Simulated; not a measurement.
`FC1=CCCC1(F)F`, relaxed with RKS PBE-D4/def2-SVP from a rough embedded geometry. The force threshold is 0.03 eV/Å; the program also tests the step.

The species carries charge 0 and has multiplicity 1.

Start:

```xyz
13

F     0.481   -0.218    2.598
C     0.250   -0.071    1.294
C     0.486    1.089    0.687
C    -0.023    1.041   -0.785
C    -0.071   -0.475   -1.007
C    -0.328   -1.113    0.374
F    -1.678   -1.271    0.573
F     0.238   -2.310    0.445
H     0.807    1.964    1.201
H    -0.932    1.529   -0.877
H     0.784    1.461   -1.389
H    -0.913   -0.714   -1.694
H     0.898   -0.910   -1.422
```

(1) How much energy does the relaxation release, and in how many steps? (An estimate is asked.)

(2) Which bonds change most? (Best estimate.)

(3) Give the relaxed structure. (An estimate is asked.)

Answers

(1) The calculation gave: 42.43 kJ/mol, in 5 steps.

(2) The calculation gave: C4–H10 from 1.035 to 1.113 Å; C3–C4 from 1.558 to 1.508 Å; C6–F8 from 1.326 to 1.370 Å; C3–H9 from 1.064 to 1.099 Å.

(3) The program gave:
```xyz
13

F     0.424   -0.356    2.589
C     0.247   -0.060    1.303
C     0.443    1.124    0.695
C     0.064    1.039   -0.763
C    -0.115   -0.478   -1.018
C    -0.314   -1.104    0.365
F    -1.648   -1.327    0.644
F     0.307   -2.319    0.497
H     0.789    2.037    1.197
H    -0.881    1.597   -0.949
H     0.827    1.491   -1.430
H    -0.955   -0.734   -1.690
H     0.814   -0.909   -1.440
```
